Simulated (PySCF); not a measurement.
NICS in rings of unrelated molecules.

Probes without a nucleus sit at each ring's centroid and 1 Å off its mean plane on both sides; NICS is minus the shielding there, NICSzz its component along the normal. Level: GIAO PBE0/pcSseg-1 (PySCF, non-relativistic, gas phase) on the GFN2-xTB geometries, one conformer each. Atom numbers follow the mapped SMILES.

Problem. Order these rings by mean NICS(1)zz, lowest (most negative) first (ppm).
A. ring C3–C4–P5–C6–C7–P8 in `[CH2:1]=[CH:2][c:3]1[cH:4][p:5][cH:6][cH:7][p:8]1`
B. ring C3–C4–P5–C10 in `[CH2:1]=[CH:2][CH:3]1[CH2:4][P:5]([C:6]([F:7])([F:8])[F:9])[CH2:10]1`
C. ring C6–C7–C8–C9–C10–C11 in `[F:1][c:2]1[n:3][n:4][cH:5][c:6]2[cH:7][cH:8][cH:9][cH:10][c:11]12`
D. ring C2–C4–C5–C6–N7–Si8 in `[F:1][C:2]1([F:3])[CH:4]=[CH:5][CH2:6][NH:7][SiH2:8]1`
E. ring C4–O5–C6–C7–P9 in `[CH3:1][N:2]([CH3:3])[c:4]1[o:5][cH:6][c:7]([SiH3:8])[p:9]1`
F. ring C3–C4–C6–P7–C10 in `[CH2:1]=[CH:2][C:3]1=[C:4]([F:5])[CH2:6][P@@H+:7]([CH2:8][CH3:9])[CH2:10]1` (charge +1)
G. ring C4–C5–O6–C7–N8 in `[CH3:1][CH2:2][S:3][c:4]1[cH:5][o:6][cH:7][n:8]1`

Solution. C (-30.5), G (-26.3), A (-22.9), E (-19.0), F (-1.2), D (1.0), B (5.2).

```tsv
SMILES	ring	NICS(0)	NICS(1)	NICS(1)zz	HOMA	rms pucker (Å)	ring atoms with four or more neighbours
Fc1nncc2ccccc12	6-membered carbocycle; formal bonds all aromatic	-9.7	-12.3	-30.5	0.90	0.00	0
CCSc1cocn1	5-membered ring with N and O; formal bonds all aromatic	-11.1	-10.0	-26.3	0.53	0.00	0
C=Cc1cpccp1	6-membered ring with 2 P; formal bonds all aromatic	-5.7	-9.4	-22.9	0.82	0.01	0
CN(C)c1occ([SiH3])p1	5-membered ring with O and P; formal bonds all aromatic	-9.7	-8.7	-19.0	0.28	0.00	0
C=CC1=C(F)C[P@@H+](CC)C1	5-membered ring with P; formal bonds 1 double, 4 single	-6.0	-3.9	-1.2	–	0.10	3
FC1(F)C=CCN[SiH2]1	6-membered ring with N and Si; formal bonds 1 double, 5 single	-0.7	-1.5	1.0	–	0.16	3
C=CC1CP(C(F)(F)F)C1	4-membered ring with P; formal bonds all single	3.5	0.8	5.2	–	0.06	3
```

NICS(0) gives another order. The isotropic NICS(1) gives the same order. Over the 4 rings with a HOMA value its correlation coefficient with NICS(1)zz is -0.73. HOMA uses Krygowski's 1993 parameters; it is left out where a ring has a four-coordinate atom, a triple bond, no multiple bond or a kind of bond without parameters. NICS(1) and NICS(1)zz are means over the two faces.

Time and hardware: 7 timed runs behind this (PBE0/pcSseg-1 NMR shielding; inputs of 14 to 23 atoms) took 28 to 75 s of wall time each (median 40 s), on one thread of various Arm Neoverse processors (where recorded). Some hosts were shared, so the times are rough.
